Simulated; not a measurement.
Complexes of Mn with 3 d electrons: gap (eV) at several levels, gas phase, relaxed structures. HOMO and LUMO are taken over both spins. Levels of anions in sets without diffuse functions are rough. Names give formal oxidation states. The structures are stationary points that may keep the symmetry of their start. Remarks come from the PBE and PBE0 runs and from stability tests at other levels; not every state was tested. A HOMO above zero means that the electron is unbound at that level and held by the basis, or that self-interaction error raises the level; the energy of removing that electron tells which.

```json
{"species": "[Mn(CN)(H2O)5]3+ (CH10MnNO5³⁺)", "state": "quartet", "geometry": "PBE-D4/def2-SVP", "PBE-D4/def2-SVP": "1.32", "PBE-D4/def2-TZVP": "1.47", "PBE0-D4/def2-SVP": "3.13", "PBE0-D4/def2-TZVP": "3.22", "remarks": "spin-contaminated (⟨S²⟩ up to 3.91)"}
{"species": "cis-MnF2(acac)2 (C10H14F2MnO4)", "state": "quartet", "geometry": "PBE-D4/def2-SVP", "PBE-D4/def2-SVP": "1.88", "PBE-D4/def2-TZVP": "1.94", "PBE0-D4/def2-SVP": "3.76", "PBE0-D4/def2-TZVP": "3.91", "remarks": "–"}
{"species": "trans-Mn(OH)2(acac)2 (C10H16MnO6)", "state": "quartet", "geometry": "PBE-D4/def2-SVP", "PBE-D4/def2-SVP": "1.51", "PBE-D4/def2-TZVP": "1.63", "PBE0-D4/def2-SVP": "3.76", "PBE0-D4/def2-TZVP": "3.88", "remarks": "–"}
{"species": "[Mn(H2O)(CN)5]- (C5H2MnN5O⁻)", "state": "quartet", "geometry": "PBE-D4/def2-SVP", "PBE-D4/def2-SVP": "1.95", "PBE-D4/def2-TZVP": "1.95", "PBE0-D4/def2-SVP": "4.78", "PBE0-D4/def2-TZVP": "4.75", "remarks": "–"}
{"species": "[Mn(NCS)6]2- (MnC6S6N6²⁻)", "state": "quartet", "geometry": "PBE-D4/def2-SVP", "PBE-D4/def2-SVP": "1.08", "PBE-D4/def2-TZVP": "1.12", "PBE0-D4/def2-SVP": "2.71", "PBE0-D4/def2-TZVP": "2.83", "remarks": "HOMO above zero at PBE or PBE0"}
{"species": "trans-MnBr2(acac)2 (C10H14Br2MnO4)", "state": "quartet", "geometry": "PBE-D4/def2-SVP", "PBE-D4/def2-SVP": "1.42", "PBE-D4/def2-TZVP": "1.47", "PBE0-D4/def2-SVP": "2.96", "PBE0-D4/def2-TZVP": "3.07", "remarks": "spin-contaminated (⟨S²⟩ up to 3.92)"}
{"species": "fac-[Mn(CN)3(NH3)3]+ (C3H9MnN6⁺)", "state": "quartet", "geometry": "PBE-D4/def2-SVP", "PBE-D4/def2-SVP": "1.99", "PBE-D4/def2-TZVP": "2.00", "PBE0-D4/def2-SVP": "4.77", "PBE0-D4/def2-TZVP": "4.75", "remarks": "spin-contaminated (⟨S²⟩ up to 3.88)"}
{"species": "cis-MnBr2(acac)2 (C10H14Br2MnO4)", "state": "quartet", "geometry": "PBE-D4/def2-SVP", "PBE-D4/def2-SVP": "1.40", "PBE-D4/def2-TZVP": "1.48", "PBE0-D4/def2-SVP": "2.95", "PBE0-D4/def2-TZVP": "3.11", "remarks": "spin-contaminated (⟨S²⟩ up to 3.97)"}
```

Q: Estimate the column for r2SCAN-D4/def2-TZVP.

A: [Mn(CN)(H2O)5]3+ (CH10MnNO5³⁺) 1.48; cis-MnF2(acac)2 (C10H14F2MnO4) 2.42; trans-Mn(OH)2(acac)2 (C10H16MnO6) 2.18; [Mn(H2O)(CN)5]- (C5H2MnN5O⁻) 2.59; [Mn(NCS)6]2- (MnC6S6N6²⁻) 1.38; trans-MnBr2(acac)2 (C10H14Br2MnO4) 1.84; fac-[Mn(CN)3(NH3)3]+ (C3H9MnN6⁺) 2.60; cis-MnBr2(acac)2 (C10H14Br2MnO4) 1.77.

Timing: 61 timed runs behind this (inputs of 14 to 33 atoms) took 3.9 s to 2.4 min of wall time each (median 14 s), on 2 to 8 threads of various AMD EPYC and Intel Xeon processors, plus one NVIDIA H100 GPU for 38 of the runs. For example: PBE-D4/def2-SVP single point (8 runs), 3.9 to 14 s each on 2 to 8 threads, plus one NVIDIA H100 GPU for 4 of the runs; PBE-D4/def2-TZVP single point (12 runs), 8 to 19 s each on 2 to 8 threads, plus one NVIDIA H100 GPU for 8 of the runs; r2SCAN-D4/def2-TZVP single point (12 runs), 10 to 28 s each on 2 to 8 threads, plus one NVIDIA H100 GPU for 8 of the runs; PBE-D4/def2-SVP relaxation (8 runs), 14 s to 2.4 min each on 2 to 8 threads, plus one NVIDIA H100 GPU for 5 of the runs. The times give a sense of scale, and aren't a controlled comparison. The hosts and some GPUs were shared, so the times are rough. The program was a development build.
